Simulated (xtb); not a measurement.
H₃OSi, charge -1, singlet, from a rough starting geometry (a state made from the parent by changing its charge); xtb with GFN2-xTB.

The xtb input:
```
$ xtb mol.xyz --gfn 2 --chrg -1 --opt vtight --json

# file mol.xyz
5

O      1.68400405    -0.02527729    -0.22527707
Si     0.06216334     0.02004135    -0.03731613
H     -0.57360911     1.30928230    -0.13950932
H     -0.39535181    -0.45731208     1.35151477
H     -0.70255097    -0.92208153    -0.96411999
```

It wrote (shortened):

```
   ID    Z sym.   atoms
    1    8 O      1
    2   14 Si     2
    3    1 H      3-5

           -------------------------------------------------
          |                Calculation Setup                |
           -------------------------------------------------

           -------------------------------------------------
          |                 G F N 2 - x T B                 |
           -------------------------------------------------

          ...................................................
          :                      SETUP                      :
          :.................................................:
          :  # basis functions                  17          :
          :  # atomic orbitals                  16          :
          :  # shells                            8          :
          :  # electrons                        14          :
          :  max. iterations                   250          :
          :  Hamiltonian                  GFN2-xTB          :
          :  restarted?                      false          :
          :  GBSA solvation                  false          :
          :  PC potential                    false          :
          :  electronic temp.          300.0000000     K    :
          :  accuracy                    1.0000000          :
          :  -> integral cutoff          0.2500000E+02      :
          :  -> integral neglect         0.1000000E-07      :
          :  -> SCF convergence          0.1000000E-05 Eh   :
          :  -> wf. convergence          0.1000000E-03 e    :
          :  Broyden damping             0.4000000          :
          :  net charge                         -1          :
          :  unpaired electrons                  0          :
          ...................................................

 iter      E             dE          RMSdq      gap      omega  full diag
   1     -7.5034555 -0.750346E+01  0.837E+00    7.65       0.0  T
   2     -7.5877061 -0.842505E-01  0.839E+00    5.63       1.0  T
   3     -7.6018951 -0.141890E-01  0.542E+00    6.30       1.0  T
   4     -7.5976505  0.424461E-02  0.190E+00    6.32       1.0  T
   5     -7.6030578 -0.540732E-02  0.622E-01    6.65       1.0  T
   6     -7.6027170  0.340803E-03  0.476E-01    6.60       1.0  T
   7     -7.6030267 -0.309717E-03  0.144E-01    6.74       1.0  T
   8     -7.6030746 -0.478719E-04  0.702E-03    6.71       6.4  T
   9     -7.6030746  0.387260E-07  0.691E-03    6.71       6.5  T
[...]
         :: total energy              -7.569007972431 Eh    ::
 * total energy  :    -7.5690080 Eh     change       -0.8619772E-11 Eh
 * total energy  :    -7.5769688 Eh     change       -0.7960807E-02 Eh
 * total energy  :    -7.5762383 Eh     change        0.7304862E-03 Eh
 * total energy  :    -7.5790042 Eh     change       -0.2765873E-02 Eh
 * total energy  :    -7.5790316 Eh     change       -0.2739470E-04 Eh
 * total energy  :    -7.5790412 Eh     change       -0.9662553E-05 Eh
 * total energy  :    -7.5790523 Eh     change       -0.1111023E-04 Eh
 * total energy  :    -7.5790532 Eh     change       -0.8650181E-06 Eh
 * total energy  :    -7.5790542 Eh     change       -0.1012331E-05 Eh
 * total energy  :    -7.5790542 Eh     change       -0.2886819E-07 Eh
   *** GEOMETRY OPTIMIZATION CONVERGED AFTER 10 ITERATIONS ***
         :: total energy              -7.579054239927 Eh    ::
[...]
        15                          0.8678011              23.6141
        16                          1.1136613              30.3043
      -------------------------------------------------------------
                  HL-Gap            0.2767151 Eh            7.5298 eV
             Fermi-level           -0.0282577 Eh           -0.7689 eV

     #   Z          covCN         q      C6AA      α(0)
     1   8 O        0.771    -0.599    26.132     6.851
     2  14 Si       3.468     0.426   103.932    19.810
     3   1 H        0.899    -0.276    18.811     6.786
     4   1 H        0.899    -0.276    18.822     6.788
     5   1 H        0.899    -0.276    18.816     6.787

 Mol. C6AA /au·bohr⁶  :        786.168197
 Mol. C8AA /au·bohr⁸  :      23352.122420
 Mol. α(0) /au        :         47.022499

Wiberg/Mayer (AO) data.
largest (>0.10) Wiberg bond orders for each atom

 ---------------------------------------------------------------------------
     #   Z sym  total        # sym  WBO       # sym  WBO       # sym  WBO
 ---------------------------------------------------------------------------
     1   8 O    2.045 --     2 Si   1.940
     2  14 Si   4.428 --     1 O    1.940     3 H    0.829     4 H    0.829
                             5 H    0.829
     3   1 H    0.924 --     2 Si   0.829
     4   1 H    0.924 --     2 Si   0.829
     5   1 H    0.924 --     2 Si   0.829
 ---------------------------------------------------------------------------

Topologies differ in total number of bonds
Writing topology from bond orders to xtbtopo.mol

molecular dipole:
                 x           y           z       tot (Debye)
 q only:       -0.889       0.032       0.121
   full:       -1.380       0.034       0.188       3.542
molecular quadrupole (traceless):
                xx          xy          yy          xz          yz          zz
 q only:       -3.822       0.060       1.963       0.784      -0.009       1.860
  q+dip:       -4.847       0.087       2.490       0.995      -0.012       2.357
   full:       -6.392       0.096       3.283       1.311      -0.014       3.109

optimized geometry written to: xtbopt.xyz

           -------------------------------------------------
          | TOTAL ENERGY               -7.579054239927 Eh   |
          | GRADIENT NORM               0.000117306175 Eh/α |
          | HOMO-LUMO GAP               7.529801867052 eV   |
           -------------------------------------------------

normal termination of xtb
```
